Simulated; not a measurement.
All-electron atom: the calcium ion Ca+ in [He] 2s2 2p5 3s2 3p6 4s2 (not the ground configuration).

Method: scalar-relativistic Kohn-Sham, BLYP, spin-polarised, spherical densities, finite nucleus; open shells are filled with parallel spins first; Fermi nuclear charge, rms radius 3.4776 fm; computed with a radial shooting solver on a logarithmic mesh with Libxc functionals.

Energy parts (hartree):
part                       energy
total                  -667.44261
kinetic                 672.12166
electron-nucleus      -1567.50236
Hartree                 262.43516
exchange-correlation    -34.49707

Orbitals (lengths in bohr, moments of r in powers of bohr; r(90%) holds 90 % of the orbital's charge):
orbital  occ.  eigenvalue (hartree)  r(90%)
1s up       1             -147.6933   0.137
1s down     1             -147.5927   0.137
2s up       1             -16.95150   0.555
2s down     1             -16.77381   0.557
2p up       3             -14.16947   0.524
2p down     2             -13.96534   0.527
3s up       1              -2.39298    1.63
3s down     1              -2.37742    1.63
3p up       3              -1.66400    1.78
3p down     3              -1.64858    1.79
4s up       1              -0.40507    4.69
4s down     1              -0.40331    4.71

The highest occupied level is 4s down at -10.975 eV. Spin moment in Bohr magnetons: 1. The spin density at the nucleus is -0.234 e/bohr^3 (1s -2.502, 2s 1.920, 3s 0.314, 4s 0.033).

Time and hardware: the calculation behind this took 0.23 s of wall time on one thread (processor not recorded).
